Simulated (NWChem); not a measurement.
Molecule: C$_{2}$H$_{3}$ClO$_{2}$Si; SMILES O1C=CO[SiH]1Cl

```xyz
9

Cl    -0.3889    -2.0280     0.0000
Si     0.6608    -0.2694     0.0000
O      0.1817     0.7516     1.2462
C     -0.4810     1.8115     0.6696
C     -0.4810     1.8115    -0.6696
O      0.1817     0.7516    -1.2462
H      2.0982    -0.5883     0.0000
H     -0.9354     2.5353     1.3442
H     -0.9354     2.5353    -1.3442
```
Atoms are numbered in this order, from 1.

Computed with NWChem. All runs use the structure optimised with PBE0/def2-SVP. Hybrids' shares of exact exchange are those that their runs print; pure functionals count as 0. The functionals differ in more than this share.

| row | share of exact exchange | highest occupied level (eV) |
|---|---|---|
| PBE/def2-TZVP | 0.00 | -5.34 |
| BLYP/def2-TZVP | 0.00 | -5.21 |
| TPSSh/def2-TZVP | 0.10 | -5.84 |
| B3LYP/def2-TZVP | 0.20 | withheld |
| PW6B95/def2-TZVP | 0.28 | -6.66 |

Fit a straight line of the last column on the one before it, predict the withheld value, and compare with the run.


1. Means of the 4 shown rows: x = 0.095, y = -5.763. Slope Σ(x − x̄)(y − ȳ)/Σ(x − x̄)² = -0.2591/0.05230 = -4.953; intercept -5.292.
2. The shown rows scatter about the line by 0.055 (root mean square); the largest residual is +0.08, at BLYP/def2-TZVP.
3. At x = 0.20 (B3LYP/def2-TZVP; inside the shown range) the line gives -6.28.
4. The run gives -6.33, -0.05 from the line, 0.9 times the scatter.
